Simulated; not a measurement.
Complexes of Ti with 0 d electrons: gap (eV) at several levels, gas phase, relaxed structures. Names give formal oxidation states. A dash marks a value that wasn't run or was left out as unsound. The structures are stationary points that may keep the symmetry of their start.

| species | state | geometry | PBE-D4/def2-SVP | PBE-D4/def2-TZVP | r2SCAN-D4/def2-TZVP | B3LYP-D4/6-31G | PBE0-D4/def2-SVP | PBE0-D4/def2-TZVP |
| --- | --- | --- | --- | --- | --- | --- | --- | --- |
| Ti(1,3-C5H3Me2)Cl3 (C7H9Cl3Ti) | singlet | r2SCAN-D4/def2-SVP | 2.77 | 2.76 | 3.01 | 4.26 | 4.71 | 4.74 |
| cis-TiF2(malonaldehydate)2 (C6H6F2O4Ti) | singlet | PBE-D4/def2-SVP | 2.74 | 2.76 | 3.03 | 4.18 | 4.63 | 4.70 |
| Ti(NEt2)F3 (C4H10F3NTi) | singlet | r2SCAN-D4/def2-SVP | 2.98 | 2.96 | 3.29 | 4.68 | 5.25 | 5.31 |
| TiClF3 | singlet | PBE-D4/def2-SVP | 4.34 | 4.42 | 4.81 | 6.01 | 6.58 | 6.76 |
| Ti(C5H4Me)H3 (C6H10Ti) | singlet | PBE-D4/def2-SVP | 3.36 | 3.30 | 3.70 | 5.11 | 5.71 | 5.57 |
| Ti(OtBu)F3 (C4H9F3OTi) | singlet | r2SCAN-D4/def2-SVP | 4.62 | 4.59 | 4.94 | – | 6.96 | 7.02 |
| TiOCl2 (TiCl2O) | singlet | PBE-D4/def2-SVP | 2.90 | 2.98 | 3.43 | 4.52 | 5.23 | 5.34 |
| TiCpF3 (C5H5F3Ti) | singlet | r2SCAN-D4/def2-SVP | 3.77 | 3.75 | 4.03 | – | 5.85 | 5.89 |
| Ti(OH)F3 (TiOF3H) | singlet | PBE-D4/def2-SVP | 5.06 | 5.15 | 5.60 | 7.04 | 7.71 | 7.89 |
| TiO(hfac)2 (C10H2F12O5Ti) | singlet | r2SCAN-D4/def2-SVP | 2.96 | 2.91 | 3.21 | 4.38 | 4.89 | 4.83 |

Over the 8 species that have every level, the mean is 3.39 at PBE-D4/def2-SVP, 3.41 at PBE-D4/def2-TZVP, 3.76 at r2SCAN-D4/def2-TZVP, 5.02 at B3LYP-D4/6-31G, 5.59 at PBE0-D4/def2-SVP, 5.64 at PBE0-D4/def2-TZVP. Orbital gaps grow with the share of exact exchange and aren't one observable across functionals.

Timing: 130 timed runs behind this (inputs of 4 to 30 atoms) took 0.65 s to 2.8 min of wall time each (median 13 s), on 2 to 6 threads of various AMD EPYC, Arm Neoverse and Intel Xeon processors, plus one NVIDIA H100 GPU for 14 of the runs. The hosts and some GPUs were shared with other jobs. The program was a development build.
